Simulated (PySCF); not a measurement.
Au(CO)(N(SiH3)2), CH₆AuNOSi₂ (singlet state).
Bonds: Au1–C2, Au1–N4, C2–O3, N4–Si5, N4–Si6. Hydrogens: H7, H8, H9 on Si5; H10, H11, H12 on Si6.

Theory: PySCF, PBE0-D3(BJ)/def2-SVP geometry optimisation, gas phase, def2 core potentials past Kr.

Problem. What internal coordinates does the optimisation give?

Solution. 
```csv
bond,length (bohr)
Au1–C2,3.581
Au1–N4,3.745
C2–O3,2.141
"N4–Si5, N4–Si6",3.294
Si5–H7 and 5 like bonds,2.832
```

Bonds in one row agree within 0.02 bohr and their mean is given. A selection of angles:
```csv
angle,degrees
C2–Au1–N4,180.0
Au1–C2–O3,179.9
Au1–N4–Si5,119.4
Si5–N4–Si6,121.5
N4–Si5–H7,111.5
N4–Si5–H8,109.9
H7–Si5–H8,108.3
```

Si5 (silicon bonded to N and 3 H) is tetrahedral (angles from 106.8° to 112.0°). The 6 heavy atoms lie in one plane (0.005 Å rms). N4 (nitrogen bonded to Au and 2 Si) is planar (angles 121.5°, 119.4° and 119.1°, sum 360.0°, 0.01 Å off the plane of its three neighbours).

Point group: near C2v, missed by 0.13 Å at most; the miss may be what the optimiser left on a soft mode (Cs holds within 0.08 Å). No PBE0-D3(BJ)/def2-SVP frequencies stand behind this structure, so it isn't proved a minimum.

Time: 63 s of wall time; peak memory 0.54 GiB. Hardware: one thread of an Arm Neoverse V2, no GPU, on a shared host. These figures are those of the optimisation.
